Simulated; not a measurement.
Reactions of CH$_{6}$BNSi (`N=CB[SiH3]`).

Gas-phase electronic energies from the program, PBE0-D4/def2-TZVP geometries. CCSD(T)/CBS is the MP2 limit (def2-TZVPP, def2-QZVPP) plus CCSD(T) − MP2 in def2-TZVPP, frozen cores. This one scheme is used for every species, atoms too. DFT in def2-TZVPP. Open shells (•) are unrestricted, without spin–orbit coupling. Spin–orbit coupling would lower the free atoms: a little for B, C, Si. Each species was taken in one conformer, which may not be the lowest. Close contacts that the SMILES don't draw, and that count in the energies: Si···N 2.39 Å in `B1NC[SiH2]1`.

```tsv
reaction	ωB97X-V (kJ/mol)	CCSD(T)/CBS(def2) (kJ/mol)
`N=CB[SiH3]` + `FCCCOCF` → `N=CBCCF` + `FCOC[SiH3]`	-34	-36
`N=CB[SiH3]` → `B1NC[SiH2]1`	-172	-169
`N=CB[SiH3]` + `NC[SiH2]F` → `N=CBN` + `F[SiH2]C[SiH3]`	-263	-270
`N=CB[SiH3]` → `NB1C[SiH2]1`	-160	-158
`N=CB[SiH3]` + `CCF` → `N=CBCCF` + SiH₄	-29	-29
`N=CB[SiH3]` → `[SiH3]N1BC1`	-159	-154
`N=CB[SiH3]` → B• + C• + 6 H• + N• + Si•	3432	3399
`N=CB[SiH3]` + `C[SiH2]N(C)[SiH3]` → `CN([SiH3])B[SiH3]` + `C[SiH2]C=N`	-76	-78
`N=CB[SiH3]` + `OCS` → `[SiH3]BOCS` + `C=N`	-152	-152
`N=CB[SiH3]` + `BOC(F)Cl` → `BOC(F)B[SiH3]` + `N=CCl`	-2	0
```

Largest T1 diagnostic: 0.014, for `BOC(F)B[SiH3]`.

Wall times of runs on species here: PBE0-D4/def2-TZVP vibrational analysis (15 runs), 9 s to 5.5 min each. They ran on 2 to 4 threads of various AMD EPYC, Arm Neoverse and Intel Xeon processors (where recorded), plus one NVIDIA H100 GPU for one of the runs. Some shared hosts and GPUs; development build.
